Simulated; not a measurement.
A set of 12 reactions (group exchange), with CCSD(T)/CBS values in kJ/mol:

| reaction | ΔE |
| --- | --- |
| `[NH2][GeH2][SiH2]F` + `N=CF` → `[NH2][GeH2][F]` + `N=C[SiH2]F` | -103.1 |
| `C[C@H]1N[Si@H]1C` + `[GaH3]` → `C[Si@H]1N[C@@H]1[GaH2]` + CH₄ | -48.4 |
| `BCCCCl` + `OC([SiH3])Cl` → `BC([SiH3])Cl` + `OCCCCl` | -14.0 |
| `C[Si](C)(F)[SeH]` + `NC1(F)C=N1` → `C[Si](C)(N)F` + `FC1([SeH])C=N1` | 7.1 |
| `B[Se]C(N)O` + CH₄ → `B[Se]C(C)O` + NH₃ | -17.7 |
| `O[SiH2][SiH](F)S` + SiH₄ → `O[SiH2][SiH]([SiH3])S` + H–F | 120.8 |
| `[BH2][Al]([CH3])[CH2]C` + `CI` → `[BH2][Al]([CH3])[CH3]` + `CCI` | -23.0 |
| `O[SiH](O)[SiH](Cl)Cl` + `CCCF` → `O[SiH2][SiH](Cl)Cl` + `CC(O)CF` | 178.3 |
| `B[SiH2]C(O)F` + `F[CH2][InH2]` → `B[SiH2][CH2][InH2]` + `OC(F)F` | -139.5 |
| `N#[C][GeH2][C]#N` + `[CH3][GaH2]` → `[CH3][GaH][GeH2][C]#N` + `C#N` | -45.7 |
| `NB(N)Cl` + `OC(=S)[O][GeH3]` → `NB(Cl)[O][GeH3]` + `NC(O)=S` | -48.6 |
| `[F][SnH2][Br]` + `FC(Br)I` → `[F][SnH]([Br])[Br]` + `FCI` | -170.7 |

Gas-phase electronic energies from the program, PBE0-D4/def2-TZVP geometries. CCSD(T)/CBS is the MP2 limit (def2-TZVPP, def2-QZVPP) plus CCSD(T) − MP2 in def2-TZVPP, frozen cores. This one scheme is used for every species. Functionals use def2-TZVPP. B3LYP here is the variant with VWN-RPA as its local correlation; programs differ in this. def2 core potentials past Kr. For Br, Ga, Ge, I, In, Se, Sn outer-core shells are correlated without core-valence functions, which leaves a few kJ/mol of doubt a bond. Scalar relativity is left out up to krypton. Each species was taken in one conformer, which may not be the lowest.

Question: Give the mean, mean absolute and largest difference (level minus CCSD(T)/CBS, kJ/mol) for: r2SCAN-D4, B2PLYP, r2SCAN, B3LYP, HF/def2-TZVPP, MP2/def2-TZVPP, SCS-MP2/def2-TZVPP, CCSD/def2-TZVPP, CCSD(T)/def2-TZVPP, HF/def2-QZVPP, SCS-MP2/def2-QZVPP, HF/CBS(def2), MP2/CBS(def2), CCSD/CBS(def2). (Estimate.)

Answer: Computed: 
| level | mean | mean absolute | largest |
| --- | --- | --- | --- |
| r2SCAN-D4 | 3.3 | 3.9 | 13.9 |
| B2PLYP | 4.2 | 4.9 | 14.9 |
| r2SCAN | 3.6 | 4.2 | 13.6 |
| B3LYP | 6.4 | 7.4 | 26.4 |
| HF/def2-TZVPP | 5.3 | 11.0 | 36.0 |
| MP2/def2-TZVPP | 0.3 | 4.0 | -9.9 |
| SCS-MP2/def2-TZVPP | 2.3 | 4.8 | 13.3 |
| CCSD/def2-TZVPP | 2.2 | 3.1 | 7.5 |
| CCSD(T)/def2-TZVPP | 1.8 | 2.8 | 8.6 |
| HF/def2-QZVPP | 5.3 | 11.7 | 38.7 |
| SCS-MP2/def2-QZVPP | 1.4 | 4.3 | 12.4 |
| HF/CBS(def2) | 5.3 | 11.8 | 39.1 |
| MP2/CBS(def2) | -1.5 | 3.5 | -9.4 |
| CCSD/CBS(def2) | 0.4 | 1.8 | 4.6 |

The largest T1 diagnostic in the set is 0.016, for `NC(O)=S` (customary mark 0.02).

CCSD(T)/CBS is a level of theory with its own doubt, and the functionals carry their triple-zeta basis error, so these figures describe this set and don't rank the functionals.

Wall times of runs on species here (2 to 15 atoms): PBE0-D4/def2-TZVPP single point (47 runs), 0.15 to 7.5 s each on 2 to 4 threads, plus one NVIDIA H100 GPU for 4 of the runs; CCSD(T)/def2-QZVPP single point (10 runs), 0.75 s to 5.7 min each on 2 to 4 threads, plus one NVIDIA H100 GPU for 2 of the runs; PBE0-D4/def2-TZVP relaxation (47 runs), 0.76 s to 4 min each on 2 to 4 threads, plus one NVIDIA H100 GPU for 4 of the runs; CCSD(T)/def2-TZVPP single point (47 runs), 0.25 s to 16 min each on 2 to 4 threads, plus one NVIDIA H100 GPU for 6 of the runs. They ran on various AMD EPYC, Arm Neoverse and Intel Xeon processors (where recorded). Some hosts and some GPUs were shared, and the program was a development build.
